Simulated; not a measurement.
Ts, 117 electrons, occupied as [Rn] 5f14 6d10 7s2 7p5 (a chosen configuration; the ground configuration is not known).

Calculated with a radial shooting solver on a logarithmic mesh with Libxc functionals: scalar-relativistic Kohn-Sham, r2SCAN, spin-polarised, spherical densities, finite nucleus; open shells are filled with parallel spins first (spin-orbit coupling, left out, can overturn this in heavy ions); meta-GGA in the generalised Kohn-Sham scheme; Fermi nuclear charge, rms radius 6.13 fm (estimated from 0.836 A^(1/3) + 0.57 fm).

Energy parts (eV):
total: -1439365.85
kinetic: 1989575.85
electron-nucleus: -3911227.66
Hartree: 502481.53
exchange-correlation: -20195.58

Orbitals (lengths in bohr, moments of r in powers of bohr):
orbital	occ.	eigenvalue (eV)	<r^4>	<r^2>	<r>	<1/r>
1s up	1	-217488.6	4.633e-08	0.0001192	0.008965	211.8
1s down	1	-217488.6	4.633e-08	0.0001192	0.008965	211.8
2s up	1	-45368.69	5.444e-06	0.001722	0.03773	49.94
2s down	1	-45368.69	5.444e-06	0.001722	0.03773	49.94
2p up	3	-32884.56	7.371e-06	0.001900	0.03920	33.38
2p down	3	-32884.56	7.371e-06	0.001900	0.03920	33.38
3s up	1	-12326.14	0.0001964	0.01133	0.09918	17.52
3s down	1	-12326.14	0.0001964	0.01133	0.09918	17.52
3p up	3	-9011.519	0.0003176	0.01422	0.1105	13.10
3p down	3	-9011.513	0.0003176	0.01422	0.1105	13.10
3d up	5	-7184.339	0.0002618	0.01229	0.1026	11.66
3d down	5	-7184.333	0.0002618	0.01229	0.1026	11.66
4s up	1	-3623.416	0.003641	0.05055	0.2115	7.605
4s down	1	-3623.405	0.003641	0.05055	0.2115	7.605
4p up	3	-2552.006	0.006311	0.06614	0.2413	5.996
4p down	3	-2551.996	0.006311	0.06614	0.2413	5.996
4d up	5	-1855.738	0.007739	0.07165	0.2498	5.328
4d down	5	-1855.727	0.007739	0.07165	0.2498	5.328
4f up	7	-1235.103	0.006850	0.06411	0.2361	4.944
4f down	7	-1235.091	0.006850	0.06411	0.2361	4.944
5s up	1	-993.4931	0.05142	0.1930	0.4155	3.601
5s down	1	-993.4618	0.05142	0.1930	0.4155	3.601
5p up	3	-635.3189	0.09778	0.2645	0.4857	2.884
5p down	3	-635.2956	0.09777	0.2645	0.4857	2.884
5d up	5	-376.4745	0.1622	0.3346	0.5440	2.476
5d down	5	-376.4484	0.1621	0.3346	0.5439	2.476
5f up	7	-142.2105	0.3255	0.4509	0.6251	2.067
5f down	7	-142.1745	0.3255	0.4508	0.6251	2.067
6s up	1	-208.6749	0.7929	0.7563	0.8243	1.692
6s down	1	-208.6055	0.7936	0.7565	0.8244	1.691
6p up	3	-105.2713	1.970	1.177	1.027	1.293
6p down	3	-105.2447	1.967	1.177	1.027	1.293
6d up	5	-32.0878	6.784	2.079	1.352	0.9606
6d down	5	-31.9913	6.623	2.061	1.347	0.9634
7s up	1	-25.5586	23.67	3.995	1.887	0.6905
7s down	1	-25.0495	22.92	3.933	1.872	0.6972
7p up	3	-6.7375	132.1	9.080	2.824	0.4465
7p down	2	-5.9612	143.3	9.350	2.858	0.4430

The highest occupied level is 7p down at -5.961 eV. The density falls to 0.001 e/bohr^3 at r = 4.84 bohr. The spin density at the nucleus is -120.6 e/bohr^3 (1s -3.8, 2s 2.5, 3s 2.1, 4s 1.1, 5s 1.6, 6s 3.1, 7s -127.2). Summed over all electrons, <r^2> = 97.13 bohr^2, which gives a Langevin (diamagnetic) susceptibility term of -76.9 x 10^-6 cm^3/mol. The electron density at the nucleus is 6.515e+07 e/bohr^3 (large components only).

The run behind this took 0.33 s of wall time on one thread of Arm Neoverse V2. The host was shared with other jobs, which can slow a run.
